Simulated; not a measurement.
Values are calculated unless marked as measured or tabulated.
Am51+, 44 electrons, occupied as [Kr] 4d8. Level of theory: non-relativistic Kohn-Sham, TPSS, spin-polarised, spherical densities, point nucleus; open shells are filled with parallel spins first (spin-orbit coupling, left out, can overturn this in heavy ions); meta-GGA in the generalised Kohn-Sham scheme; relativity is left out, which matters for an element this heavy (a radial shooting solver on a logarithmic mesh with Libxc functionals).

Normalised radial functions P(r) = r R(r), r in bohr:

r          3d down  4s down    4d up
0.0006734   0.0000   0.1093   0.0000
0.0007593   0.0000   0.1222   0.0000
0.0008561   0.0000   0.1365   0.0000
0.0009653   0.0000   0.1523   0.0000
0.001088    0.0001   0.1696   0.0000
0.001227    0.0001   0.1887   0.0001
0.001384    0.0001   0.2095   0.0001
0.00156     0.0002   0.2321   0.0001
0.001759    0.0003   0.2565   0.0002
0.001983    0.0004   0.2828   0.0002
0.002236    0.0005   0.3108   0.0003
0.002521    0.0008   0.3404   0.0005
0.002842    0.0011   0.3713   0.0007
0.003205    0.0015   0.4032   0.0010
0.003585    0.0021   0.4332   0.0013
0.004042    0.0030   0.4652   0.0019
0.004557    0.0042   0.4958   0.0027
0.005138    0.0059   0.5240   0.0038
0.005793    0.0083   0.5483   0.0053
0.006531    0.0116   0.5667   0.0074
0.007364    0.0162   0.5772   0.0104
0.008303    0.0225   0.5774   0.0145
0.009362    0.0313   0.5644   0.0200
0.01056     0.0432   0.5353   0.0277
0.0119      0.0594   0.4873   0.0380
0.01342     0.0812   0.4177   0.0520
0.01513     0.1105   0.3245   0.0706
0.01706     0.1493   0.2065   0.0953
0.01923     0.2003   0.0644   0.1277
0.02169     0.2665  -0.0988   0.1696
0.02445     0.3515  -0.2772   0.2230
0.02757     0.4590  -0.4615   0.2901
0.03108     0.5925  -0.6383   0.3727
0.03505     0.7553  -0.7902   0.4722
0.03951     0.9493  -0.8971   0.5886
0.04455     1.1746  -0.9372   0.7204
0.05023     1.4281  -0.8907   0.8631
0.05664     1.7030  -0.7430   1.0090
0.06386     1.9877  -0.4903   1.1460
0.072       2.2654  -0.1439   1.2575
0.08118     2.5145   0.2657   1.3226
0.09153     2.7103   0.6879   1.3179
0.1032      2.8274   1.0551   1.2200
0.1164      2.8443   1.2923   1.0106
0.1312      2.7478   1.3309   0.6819
0.1479      2.5377   1.1280   0.2423
0.1654      2.2525   0.7193  -0.2431
0.1865      1.8791   0.0929  -0.7979
0.2103      1.4742  -0.6324  -1.3254
0.2371      1.0803  -1.3267  -1.7541
0.2674      0.7337  -1.8582  -2.0211
0.3015      0.4577  -2.1306  -2.0884
0.3399      0.2598  -2.1120  -1.9554
0.3832      0.1326  -1.8475  -1.6648
0.4321      0.0600  -1.4333  -1.2853
0.4872      0.0237  -0.9834  -0.8933
0.5493      0.0080  -0.5937  -0.5546
0.6193      0.0023  -0.3124  -0.3045
0.6983      0.0005  -0.1413  -0.1457
0.7873      0.0001  -0.0540  -0.0597
0.8877      0.0000  -0.0171  -0.0206
1.001       0.0000  -0.0044  -0.0059

3d down: eigenvalue -6426.0 eV, 0 radial nodes, <r> = 0.134 bohr, 90 % of the charge inside 0.205 bohr. 4s down: eigenvalue -3364.3 eV, 3 radial nodes at r = 0.0202, 0.0752, 0.190 bohr, <r> = 0.322 bohr, 90 % of the charge inside 0.453 bohr. 4d up: eigenvalue -3003.7 eV, 1 radial node at r = 0.157 bohr, <r> = 0.304 bohr, 90 % of the charge inside 0.442 bohr.

The run behind this took 0.14 s of wall time on one thread (processor not recorded).
